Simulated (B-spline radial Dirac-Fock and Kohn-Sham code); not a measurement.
**X-ray scattering factor of Pa⁸¹⁺**

System: protactinium as Pa⁸¹⁺ in the configuration [He] 2s2 2p6.

Method: configuration-average Dirac-Fock orbitals. Computed with a radial atomic solver. f₀ is the Fourier transform of the spherical electron density, S the Waller-Hartree incoherent function, and s = sin θ/λ. The electron scattering factor follows from the Mott-Bethe formula f_e = 0.023934 Å⁻¹·(Z − f₀)/s².

```csv
s (Å⁻¹),f₀,S,f_e (Å)
0,10.000,0.000,–
0.08,9.999,0.002,302.920
0.09,9.998,0.002,239.345
0.12,9.997,0.004,134.634
0.15,9.995,0.006,86.167
0.18,9.993,0.008,59.840
0.23,9.989,0.013,36.653
0.28,9.984,0.020,24.733
0.35,9.974,0.031,15.831
0.44,9.959,0.048,10.019
0.55,9.937,0.075,6.414
0.68,9.903,0.114,4.198
0.85,9.849,0.178,2.688
1.06,9.767,0.274,1.730
1.32,9.642,0.420,1.118
1.64,9.456,0.637,0.726
2.04,9.175,0.957,0.471
2.54,8.762,1.421,0.305
3.17,8.165,2.073,0.197
3.94,7.365,2.917,0.129
4.91,6.327,3.962,0.084
6.12,5.111,5.128,0.055
7.62,3.863,6.272,0.036
```

f₀ starts at the number of electrons, 10, and has fallen to half at s ≈ 6.25 Å⁻¹. The sum of ⟨r²⟩ over the electrons is 0.02857 bohr². For an ion f_e diverges as s goes to zero, because of the net charge.
